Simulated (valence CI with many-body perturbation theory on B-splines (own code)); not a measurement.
At44+: calculated level list

Level of theory: configuration interaction combined with many-body perturbation theory (CI+MBPT): five valence electrons over a frozen Dirac-Fock core [Kr], radial functions for each j: 7 s, 7 p, 8 d, 6 f, 4 g, 1 h, with the one-electron correlation potential Σ1, the two-electron term Σ2, the three-electron term Σ3, Breit, model QED; selected CI, second order for the rest, scaled by the run's own slope (own B-spline code, finite nucleus).

The last digits are not significant, and no measured levels were compared; by estimate large intervals hold to a few tenths of a per cent, small ones and those within an open d or f shell to about a per cent. Among the levels kept, up to 420 cm⁻¹ of a level comes from second order outside the variational space, and about a tenth of that is noise between levels of different J, which matters for small intervals. Only levels of the ground parity were solved; by the run's estimate the other parity begins above the list, which can be wrong where configurations are misplaced.

Levels 1 to 32 of 32, with energies above the lowest level, (4d3/2^4 4d5/2) J=5/2. "Leading %" is the weight of the configuration and term that name the level; weights of strongly mixed levels are sums over their largest components and can fall short, so below about 35 % the name and the second component can differ from the true leading terms, or belong to a minority configuration. In the jj column 3d3/2^4 stands for four electrons in 3d with j = 3/2. Lifetimes count E1, E2, E3, M1 and M2 decay at the calculated energies, and are blank where another channel may lead or the interval is too uncertain; long ones can be off by a factor of two.

| No. | Configuration | Term | J | E (cm⁻¹) | Leading % | Lifetime | Leading jj | g |
| --- | --- | --- | --- | --- | --- | --- | --- | --- |
| 1 | 4d⁵ | ²D | 5/2 | 0 | 26 |  | 4d3/2^4 4d5/2 (97 %) | 1.271 |
| 2 | 4d⁵ | ⁶S | 5/2 | 252270 | 34 | 1.93 μs | 4d3/2^3 4d5/2^2 (96 %) | 1.337 |
| 3 | 4d⁵ | ⁴G | 7/2 | 296790 | 31 | 4.02 μs | 4d3/2^3 4d5/2^2 (99 %) | 1.169 |
| 4 | 4d⁵ | ⁴D | 3/2 | 302720 | 39 | 1.84 μs | 4d3/2^3 4d5/2^2 (99 %) | 1.147 |
| 5 | 4d⁵ | ²H | 11/2 | 306280 | 45 |  | 4d3/2^3 4d5/2^2 (99 %) | 1.101 |
| 6 | 4d⁵ | ²G | 9/2 | 323760 | 33 | 2.66 ms | 4d3/2^3 4d5/2^2 (98 %) | 1.135 |
| 7 | 4d⁵ | ²D | 5/2 | 336820 | 35 | 81.4 μs | 4d3/2^3 4d5/2^2 (96 %) | 1.128 |
| 8 | 4d⁵ | ⁴P | 1/2 | 350000 | 38 | 376 μs | 4d3/2^3 4d5/2^2 (94 %) | 1.763 |
| 9 | 4d⁵ | ²F | 7/2 | 352810 | 40 | 80.3 μs | 4d3/2^3 4d5/2^2 (98 %) | 1.068 |
| 10 | 4d⁵ | ²D | 3/2 | 417880 | 63 | 20.3 μs | 4d3/2^3 4d5/2^2 (94 %) | 0.800 |
| 11 | 4d⁵ | ⁶S | 5/2 | 545020 | 36 | 935 ns | 4d3/2^2 4d5/2^3 (95 %) | 1.324 |
| 12 | 4d⁵ | ⁴D | 7/2 | 578650 | 52 | 1.66 μs | 4d3/2^2 4d5/2^3 (99 %) | 1.213 |
| 13 | 4d⁵ | ⁴G | 11/2 | 584520 | 50 | 2.46 μs | 4d3/2^2 4d5/2^3 (99 %) | 1.094 |
| 14 | 4d⁵ | ⁴G | 9/2 | 590080 | 63 | 2.47 μs | 4d3/2^2 4d5/2^3 (98 %) | 1.145 |
| 15 | 4d⁵ | ⁴D | 1/2 | 603730 | 78 | 1.33 μs | 4d3/2^2 4d5/2^3 (98 %) | 0.447 |
| 16 | 4d⁵ | ²I | 13/2 | 607300 | 100 | 12.3 μs | 4d3/2^2 4d5/2^3 (100 %) | 1.071 |
| 17 | 4d⁵ | ⁴P | 3/2 | 611950 | 53 | 964 ns | 4d3/2^2 4d5/2^3 (98 %) | 1.167 |
| 18 | 4d⁵ | ²F | 5/2 | 615210 | 42 | 1.74 μs | 4d3/2^2 4d5/2^3 (98 %) | 1.020 |
| 19 | 4d⁵ | ²H | 9/2 | 638680 | 52 | 1.48 μs | 4d3/2^2 4d5/2^3 (100 %) | 1.106 |
| 20 | 4d⁵ | ²G | 7/2 | 646070 | 61 | 4.84 μs | 4d3/2^2 4d5/2^3 (99 %) | 0.986 |
| 21 | 4d⁵ | ⁴F | 5/2 | 651290 | 65 | 1.40 μs | 4d3/2^2 4d5/2^3 (98 %) | 1.053 |
| 22 | 4d⁵ | ²D | 3/2 | 652760 | 83 | 3.58 μs | 4d3/2^2 4d5/2^3 (94 %) | 0.862 |
| 23 | 4d⁵ | ⁴P | 1/2 | 675340 | 47 | 1.90 μs | 4d3/2^2 4d5/2^3 (90 %) | 1.755 |
| 24 | 4d⁵ | ²G | 7/2 | 678750 | 48 | 2.73 μs | 4d3/2^2 4d5/2^3 (97 %) | 1.033 |
| 25 | 4d⁵ | ²G | 9/2 | 710300 | 80 | 4.96 μs | 4d3/2^2 4d5/2^3 (98 %) | 1.104 |
| 26 | 4d⁵ | ²P | 3/2 | 761880 | 74 | 4.74 μs | 4d3/2^2 4d5/2^3 (98 %) | 1.184 |
| 27 | 4d⁵ | ²D | 5/2 | 778500 | 80 | 2.77 μs | 4d3/2^2 4d5/2^3 (95 %) | 1.183 |
| 28 | 4d⁵ | ⁴P | 5/2 | 878330 | 34 | 612 ns | 4d3/2 4d5/2^4 (97 %) | 1.246 |
| 29 | 4d⁵ | ²F | 7/2 | 913530 | 28 | 891 ns | 4d3/2 4d5/2^4 (99 %) | 1.186 |
| 30 | 4d⁵ | ⁴D | 3/2 | 923250 | 31 | 717 ns | 4d3/2 4d5/2^4 (98 %) | 1.005 |
| 31 | 4d⁵ | ²H | 11/2 | 923730 | 54 | 1.13 μs | 4d3/2 4d5/2^4 (99 %) | 1.074 |
| 32 | 4d⁵ | ²G | 9/2 | 946440 | 51 | 1.26 μs | 4d3/2 4d5/2^4 (98 %) | 1.117 |

The ionisation energy to 4d⁴ ³P0 of the next ion comes out as 2268 eV (NIST: 2266 ± 4 eV (theoretical)). All 32 levels together are meant to be complete up to 960560 cm⁻¹.

Time and hardware: the run behind this took 1.8 min on one thread of Arm Neoverse V2. The host was shared with other jobs, which can slow a run.
